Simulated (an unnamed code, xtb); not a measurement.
## Isomers of C4H6OSSe in order of energy

4 gas-phase structures of C4H6OSSe, from a drawn sample of its isomers (lower ones may exist). Each was relaxed with GFN2-xTB; where two conformers were screened, the lower at r2SCAN-D4/def2-SVP is listed:

A. `C[Se]C(=S)CC=O`, a singlet
B. `COC[Se]C=C=S`, a singlet
C. `CS[C@@H]1[Se]CC1=O`, a singlet
D. `CC(=S)[C@H]([SeH])C=O`, a singlet

Which do you expect lowest at r2SCAN-D4/def2-SVP, and how would the others follow?

Calculated order at r2SCAN-D4/def2-SVP: A (0.0), C (0.6), D (6.4), B (30.8) kcal/mol. Less than 1 kcal/mol parts A and C, so the order within that pair means little. CCSD(T)/def2-SVP + ΔMP2/def2-TZVPP after further relaxation puts C lowest instead.

Energies above the lowest of each column, in kcal/mol; the last columns are at B3LYP-D3(BJ)/def2-SVP geometries and were run for some of them only (a dash: not run or not comparable):

| structure | GFN2-xTB | HF/STO-3G | r2SCAN-D4/def2-SVP | B3LYP-D3(BJ)/def2-SVP | CCSD(T)/def2-SVP + ΔMP2/def2-TZVPP |
| --- | --- | --- | --- | --- | --- |
| A | 7.1 | 28.6 | 0.0 | 0.0 | 1.3 |
| C | 0.0 | 0.0 | 0.6 | 1.6 | 0.0 |
| D | 9.0 | 43.8 | 6.4 | 4.4 | 5.8 |
| B | 21.2 | 44.3 | 30.8 | – | – |

CCSD(T)/def2-SVP + ΔMP2/def2-TZVPP puts C lowest of those it was run on; r2SCAN-D4/def2-SVP picks A, B3LYP-D3(BJ)/def2-SVP picks A. CCSD(T)/def2-SVP + ΔMP2/def2-TZVPP orders those it was run on as C (0.0), A (1.3), D (5.8) kcal/mol. Flexible structures stand in one conformer each, not always the lowest. Frequencies (GFN2-xTB) were run for A, C, D alone. The ΔMP2 step shifts differences by up to 7.1 kcal/mol, which makes them less sure. ΔMP2 is the change of the MP2 energy from the smaller to the larger basis.

Over these structures GFN2-xTB departs from r2SCAN-D4/def2-SVP by 5.0 kcal/mol on average once a common shift is removed. The r2SCAN-D4/def2-SVP energy: about 1.9 s on a shared host (unnamed code, xtb 6.7.1).

Hardware for the timed runs behind this: 4 threads of Arm Neoverse V2. The machines were shared, and the unnamed code was a development build.
